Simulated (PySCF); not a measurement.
PySCF input file for Si(Cl)(Me)2(SH) (C2H7ClSSi), SMILES Cl[Si](C)(C)S, PBE/def2-TZVP. Geometry: B3LYP-D3(BJ)/def2-SVP. The values are those of a single conformer.

```python
import numpy as np
from pyscf import gto, scf, dft, lo
from pyscf.data import radii
from pyscf.prop.polarizability import rks as pol

mol = gto.M(
    atom='''
    C    -1.38797434   -0.16891312   -1.55146809
    Si   -0.35184032   -0.03721522    0.00000000
    C    -1.38797434   -0.16891312    1.55146809
    S     0.85400060    1.75832811   -0.00000000
    Cl    1.04463085   -1.58835118   -0.00000000
    H    -2.11383826    0.65951520   -1.60165451
    H    -0.75012477   -0.12435241   -2.44679346
    H    -1.94645033   -1.11895001   -1.56325861
    H    -0.75012477   -0.12435241    2.44679345
    H    -1.94645033   -1.11895001    1.56325861
    H    -2.11383826    0.65951520    1.60165450
    H    -0.22045077    2.58426536    0.00000000
    ''',
    basis='def2-TZVP',
    charge=0,
    spin=0,
    symmetry=True,
    max_memory=1600,
    verbose=4,
)
mf = dft.RKS(mol, xc='pbe').density_fit(auxbasis='def2-universal-jkfit')
mf.grids.level = 3
mf.conv_tol = 1e-10
mf.max_cycle = 100
mf.kernel()
mf.analyze()

# [left out here: the lines that compute and print the populations, bond orders and multipoles]
```

Log of the run:

```
PySCF version 2.14.0

[INPUT] verbose = 4
[INPUT] num. atoms = 12
[INPUT] num. electrons = 66
[INPUT] charge = 0
[INPUT] spin (= nelec alpha-beta = 2S) = 0
[INPUT] symmetry True subgroup None
[INPUT] Mole.unit = angstrom
[INPUT] Symbol           X                Y                Z      unit          X                Y                Z       unit  Magmom
[INPUT]  1 C     -1.387974340000  -0.168913120000  -1.551468090000 AA   -2.622891370524  -0.319199535646  -2.931849781102 Bohr   0.0
[INPUT]  2 Si    -0.351840320000  -0.037215220000   0.000000000000 AA   -0.664881844379  -0.070326573465   0.000000000000 Bohr   0.0
[INPUT]  3 C     -1.387974340000  -0.168913120000   1.551468090000 AA   -2.622891370524  -0.319199535646   2.931849781102 Bohr   0.0
[INPUT]  4 S      0.854000600000   1.758328110000   0.000000000000 AA    1.613827244214   3.322758565024   0.000000000000 Bohr   0.0
[INPUT]  5 Cl     1.044630850000  -1.588351180000   0.000000000000 AA    1.974066207772  -3.001548719830   0.000000000000 Bohr   0.0
[INPUT]  6 H     -2.113838260000   0.659515200000  -1.601654510000 AA   -3.994575383027   1.246303102988  -3.026688370074 Bohr   0.0
[INPUT]  7 H     -0.750124770000  -0.124352410000  -2.446793460000 AA   -1.417530374552  -0.234991997830  -4.623769522777 Bohr   0.0
[INPUT]  8 H     -1.946450330000  -1.118950010000  -1.563258610000 AA   -3.678258038769  -2.114509065979  -2.954130634768 Bohr   0.0
[INPUT]  9 H     -0.750124770000  -0.124352410000   2.446793450000 AA   -1.417530374552  -0.234991997830   4.623769503880 Bohr   0.0
[INPUT] 10 H     -1.946450330000  -1.118950010000   1.563258610000 AA   -3.678258038769  -2.114509065979   2.954130634768 Bohr   0.0
[INPUT] 11 H     -2.113838260000   0.659515200000   1.601654500000 AA   -3.994575383027   1.246303102988   3.026688351177 Bohr   0.0
[INPUT] 12 H     -0.220450770000   2.584265360000   0.000000000000 AA   -0.416591579249   4.883553763601   0.000000000000 Bohr   0.0

nuclear repulsion = 361.729973022852
point group symmetry = Cs
symmetry origin: [ 1.22797395e-16  2.86322150e-09 -5.72644296e-10]
symmetry axis x: [ 1.00000000e+00 -7.57395363e-09  1.30878033e-09]
symmetry axis y: [-7.57395363e-09 -1.00000000e+00  1.03064815e-10]
symmetry axis z: [-1.30878033e-09  1.03064831e-10  1.00000000e+00]
num. orbitals of irrep A' = 129
num. orbitals of irrep A" = 86
number of shells = 89
number of NR pGTOs = 337
number of NR cGTOs = 215
basis = def2-TZVP
ecp = {}


[settings echo left out]
init E= -1227.9231326495
HOMO (A") = -0.287756370442809  LUMO (A') = -0.0492853483777004  gap/eV = 6.48913
cycle= 1 E= -1227.75678783711  delta_E= 0.166  |g|= 0.648  |ddm|= 2.57
HOMO (A") = -0.175577112716397  LUMO (A') = -0.00655057649044721  gap/eV = 4.59945
cycle= 2 E= -1227.64486307039  delta_E= 0.112  |g|= 0.91  |ddm|= 1.47
HOMO (A") = -0.219732177354606  LUMO (A') = -0.0193940723866808  gap/eV = 5.45148
cycle= 3 E= -1227.86242013675  delta_E= -0.218  |g|= 0.0652  |ddm|= 0.901
HOMO (A") = -0.231285325154964  LUMO (A') = -0.0249694332133448  gap/eV = 5.61414
cycle= 4 E= -1227.86304930623  delta_E= -0.000629  |g|= 0.0493  |ddm|= 0.126
HOMO (A") = -0.22712249510338  LUMO (A') = -0.0231908484115614  gap/eV = 5.54926
cycle= 5 E= -1227.86364673797  delta_E= -0.000597  |g|= 0.00859  |ddm|= 0.0541
HOMO (A") = -0.22673649900381  LUMO (A') = -0.022679908520031  gap/eV = 5.55266
cycle= 6 E= -1227.8636643323  delta_E= -1.76e-05  |g|= 0.0037  |ddm|= 0.0109
HOMO (A") = -0.226919749552952  LUMO (A') = -0.0228570695608252  gap/eV = 5.55283
cycle= 7 E= -1227.86366818289  delta_E= -3.85e-06  |g|= 0.000865  |ddm|= 0.00356
HOMO (A") = -0.226855095371571  LUMO (A') = -0.02284073831582  gap/eV = 5.55151
cycle= 8 E= -1227.86366839325  delta_E= -2.1e-07  |g|= 0.000169  |ddm|= 0.000953
HOMO (A") = -0.226858675487897  LUMO (A') = -0.0228393917208958  gap/eV = 5.55165
cycle= 9 E= -1227.86366840133  delta_E= -8.08e-09  |g|= 4.54e-05  |ddm|= 0.000189
HOMO (A") = -0.22686292549202  LUMO (A') = -0.0228421749535936  gap/eV = 5.55169
cycle= 10 E= -1227.86366840184  delta_E= -5.14e-10  |g|= 7.32e-06  |ddm|= 5.31e-05
HOMO (A") = -0.226862632743972  LUMO (A') = -0.0228419359878162  gap/eV = 5.55169
cycle= 11 E= -1227.86366840186  delta_E= -1.5e-11  |g|= 2.92e-06  |ddm|= 8.8e-06
HOMO (A") = -0.226862505569452  LUMO (A') = -0.0228419487413467  gap/eV = 5.55168
Extra cycle  E= -1227.86366840185  delta_E= 5.23e-12  |g|= 3.9e-06  |ddm|= 6.88e-06
converged SCF energy = -1227.86366840185
**** SCF Summaries ****
Total Energy =                       -1227.863668401851555
Nuclear Repulsion Energy =             361.729973022852164
One-electron Energy =                -2414.958089623960859
Two-electron Energy =                  825.364448199257140
Two-electron Coulomb Energy =          913.112141147579791
DFT Exchange-Correlation Energy =      -87.747692948322680
HOMO-LUMO gap [eV] =                     5.551682127864912
Wave-function symmetry = A'
occupancy for each irrep:     A'   A"
                              23   10
[...]
pop of  1 Si 4px          0.01042
pop of  1 Si 4py          0.00945
pop of  1 Si 4pz          0.00645
pop of  1 Si 5px          0.00084
pop of  1 Si 5py          0.00040
pop of  1 Si 5pz          0.00120
pop of  1 Si 6px          0.00009
pop of  1 Si 6py          0.00005
pop of  1 Si 6pz          0.00018
pop of  1 Si 3dxy         0.00956
pop of  1 Si 3dyz         0.00966
pop of  1 Si 3dz^2        0.00699
pop of  1 Si 3dxz         0.01004
pop of  1 Si 3dx2-y2      0.00975
pop of  1 Si 4dxy         0.00383
pop of  1 Si 4dyz         0.00110
pop of  1 Si 4dz^2        0.00265
pop of  1 Si 4dxz         0.00288
pop of  1 Si 4dx2-y2      0.00116
pop of  1 Si 4f-3         0.00062
pop of  1 Si 4f-2         0.00083
pop of  1 Si 4f-1         0.00027
pop of  1 Si 4f+0         0.00041
pop of  1 Si 4f+1         0.00158
pop of  1 Si 4f+2         0.00025
pop of  1 Si 4f+3         0.00109
pop of  2 C 1s            1.99985
pop of  2 C 2s            1.09162
pop of  2 C 3s            0.00190
pop of  2 C 4s            0.00284
pop of  2 C 5s            0.00024
pop of  2 C 2px           1.16309
pop of  2 C 2py           1.13639
pop of  2 C 2pz           1.19998
pop of  2 C 3px           0.00179
pop of  2 C 3py           0.00250
pop of  2 C 3pz           0.00193
pop of  2 C 4px           0.00041
pop of  2 C 4py           0.00034
pop of  2 C 4pz           0.00041
pop of  2 C 3dxy          0.00112
pop of  2 C 3dyz          0.00050
pop of  2 C 3dz^2         0.00086
pop of  2 C 3dxz          0.00113
pop of  2 C 3dx2-y2       0.00062
pop of  2 C 4dxy          0.00041
pop of  2 C 4dyz          0.00032
pop of  2 C 4dz^2         0.00044
pop of  2 C 4dxz          0.00025
pop of  2 C 4dx2-y2       0.00009
pop of  2 C 4f-3          0.00008
pop of  2 C 4f-2          0.00004
pop of  2 C 4f-1          0.00004
pop of  2 C 4f+0          0.00005
pop of  2 C 4f+1          0.00133
pop of  2 C 4f+2          0.00004
pop of  2 C 4f+3          0.00076
pop of  3 S 1s            1.99999
pop of  3 S 2s            1.99961
pop of  3 S 3s            1.73254
pop of  3 S 4s            0.00264
pop of  3 S 5s            0.00022
pop of  3 S 2px           1.99983
pop of  3 S 2py           1.99981
pop of  3 S 2pz           1.99988
pop of  3 S 3px           1.41131
pop of  3 S 3py           1.20833
pop of  3 S 3pz           1.90570
pop of  3 S 4px           0.00291
pop of  3 S 4py           0.00868
pop of  3 S 4pz           0.00281
pop of  3 S 5px           0.00039
pop of  3 S 5py           0.00037
pop of  3 S 5pz           0.00027
pop of  3 S 6px           0.00015
pop of  3 S 6py           0.00018
pop of  3 S 6pz           0.00024
pop of  3 S 3dxy          0.01264
pop of  3 S 3dyz          0.00062
pop of  3 S 3dz^2         0.00716
pop of  3 S 3dxz          0.00448
pop of  3 S 3dx2-y2       0.00461
pop of  3 S 4dxy          0.00076
pop of  3 S 4dyz          0.00022
pop of  3 S 4dz^2         0.00023
pop of  3 S 4dxz          0.00029
pop of  3 S 4dx2-y2       0.00029
pop of  3 S 4f-3          0.00012
pop of  3 S 4f-2          0.00004
pop of  3 S 4f-1          0.00038
pop of  3 S 4f+0          0.00050
pop of  3 S 4f+1          0.00064
pop of  3 S 4f+2          0.00004
pop of  3 S 4f+3          0.00036
pop of  4 Cl 1s           1.99999
pop of  4 Cl 2s           1.99963
pop of  4 Cl 3s           1.86802
pop of  4 Cl 4s           0.00138
pop of  4 Cl 5s           0.00021
pop of  4 Cl 2px          1.99988
pop of  4 Cl 2py          1.99988
pop of  4 Cl 2pz          1.99989
pop of  4 Cl 3px          1.76234
pop of  4 Cl 3py          1.71084
pop of  4 Cl 3pz          1.93338
pop of  4 Cl 4px          0.00184
pop of  4 Cl 4py          0.00195
pop of  4 Cl 4pz          0.00181
pop of  4 Cl 5px          0.00025
pop of  4 Cl 5py          0.00025
pop of  4 Cl 5pz          0.00014
pop of  4 Cl 6px          0.00012
pop of  4 Cl 6py          0.00012
pop of  4 Cl 6pz          0.00015
pop of  4 Cl 3dxy         0.00797
pop of  4 Cl 3dyz         0.00176
pop of  4 Cl 3dz^2        0.00282
pop of  4 Cl 3dxz         0.00172
pop of  4 Cl 3dx2-y2      0.00340
pop of  4 Cl 4dxy         0.00034
pop of  4 Cl 4dyz         0.00024
pop of  4 Cl 4dz^2        0.00015
pop of  4 Cl 4dxz         0.00018
pop of  4 Cl 4dx2-y2      0.00039
pop of  4 Cl 4f-3         0.00036
pop of  4 Cl 4f-2         0.00018
pop of  4 Cl 4f-1         0.00021
pop of  4 Cl 4f+0         0.00011
pop of  4 Cl 4f+1         0.00016
pop of  4 Cl 4f+2         0.00003
pop of  4 Cl 4f+3         0.00046
pop of  5 H 1s            0.85820
pop of  5 H 2s            0.00343
pop of  5 H 3s            0.00232
pop of  5 H 2px           0.00028
pop of  5 H 2py           0.00031
pop of  5 H 2pz           0.00012
pop of  6 H 1s            0.84759
pop of  6 H 2s            0.00431
pop of  6 H 3s            0.00256
pop of  6 H 2px           0.00022
pop of  6 H 2py           0.00002
pop of  6 H 2pz           0.00040
pop of  7 H 1s            0.85431
pop of  7 H 2s            0.00376
pop of  7 H 3s            0.00241
pop of  7 H 2px           0.00017
pop of  7 H 2py           0.00042
pop of  7 H 2pz           0.00010
pop of  8 H 1s            0.84759
pop of  8 H 2s            0.00431
pop of  8 H 3s            0.00256
pop of  8 H 2px           0.00022
pop of  8 H 2py           0.00002
pop of  8 H 2pz           0.00040
pop of  9 H 1s            0.85431
pop of  9 H 2s            0.00376
pop of  9 H 3s            0.00241
pop of  9 H 2px           0.00017
pop of  9 H 2py           0.00042
pop of  9 H 2pz           0.00010
pop of  10 H 1s           0.85820
pop of  10 H 2s           0.00343
pop of  10 H 3s           0.00232
pop of  10 H 2px          0.00028
pop of  10 H 2py          0.00031
pop of  10 H 2pz          0.00012
pop of  11 H 1s           0.87876
pop of  11 H 2s           0.00674
pop of  11 H 3s           0.00137
pop of  11 H 2px          0.00245
pop of  11 H 2py          0.00175
pop of  11 H 2pz          0.00106
 [note: PySCF takes these on meta-Lowdin orbitals]
 ** Mulliken atomic charges  **
charge of    0C =     -0.61135
charge of    1Si =      0.88847
charge of    2C =     -0.61135
charge of    3S =     -0.30923
charge of    4Cl =     -0.30254
charge of    5H =      0.13533
charge of    6H =      0.14490
charge of    7H =      0.13882
charge of    8H =      0.14490
charge of    9H =      0.13882
charge of   10H =      0.13533
charge of   11H =      0.10788
Dipole moment(X, Y, Z, Debye): -2.72079,  0.62498, -0.00000
Mulliken charges [-0.4268  0.4148 -0.4268 -0.2924 -0.2414  0.1261  0.1498  0.1356  0.1498
  0.1356  0.1261  0.1494] spin [0. 0. 0. 0. 0. 0. 0. 0. 0. 0. 0. 0.]
lowdin charges [-0.4518 -0.3337 -0.4518  0.1425  0.2193  0.1345  0.1388  0.1365  0.1388
  0.1365  0.1345  0.0559] spin [0. 0. 0. 0. 0. 0. 0. 0. 0. 0. 0. 0.]
meta_lowdin charges [-0.6113  0.8885 -0.6113 -0.3092 -0.3025  0.1353  0.1449  0.1388  0.1449
  0.1388  0.1353  0.1079] spin [0. 0. 0. 0. 0. 0. 0. 0. 0. 0. 0. 0.]
IAO charges [-0.745   1.0184 -0.745  -0.3181 -0.3212  0.1632  0.1743  0.1673  0.1743
  0.1673  0.1632  0.1013] spin [0. 0. 0. 0. 0. 0. 0. 0. 0. 0. 0. 0.]
bond order C1-Si2: Mayer 0.978, Wiberg (Lowdin) 1.216
bond order Si2-C3: Mayer 0.978, Wiberg (Lowdin) 1.216
bond order Si2-S4: Mayer 1.159, Wiberg (Lowdin) 1.566
bond order Si2-Cl5: Mayer 1.148, Wiberg (Lowdin) 1.747
bond order C1-H6: Mayer 0.934, Wiberg (Lowdin) 0.893
bond order C1-H7: Mayer 0.945, Wiberg (Lowdin) 0.895
bond order C1-H8: Mayer 0.935, Wiberg (Lowdin) 0.892
bond order C3-H9: Mayer 0.945, Wiberg (Lowdin) 0.895
bond order C3-H10: Mayer 0.935, Wiberg (Lowdin) 0.892
bond order C3-H11: Mayer 0.934, Wiberg (Lowdin) 0.893
bond order S4-H12: Mayer 0.932, Wiberg (Lowdin) 1.007
dipole / D [-2.7208  0.625  -0.    ] traceless quadrupole (Buckingham) / D A [[ 0.2259 -2.2306  0.    ]
 [-2.2306 -0.149   0.    ]
 [ 0.      0.     -0.0769]]
ESP charges [-0.8698  0.6183 -0.8698 -0.3306 -0.15    0.2421  0.2134  0.2496  0.2134
  0.2496  0.2421  0.1918]
Isotropic polarizability 82.5646572568
Polarizability anisotropy 10.7564864613
 [note: both in bohr^3; PySCF takes this anisotropy from the diagonal elements only, leaving out xy = 1.587, so the rotation-invariant value is somewhat larger]
```

The calculation finished and met its thresholds.

Cost: roughly 2.5 core-minutes.
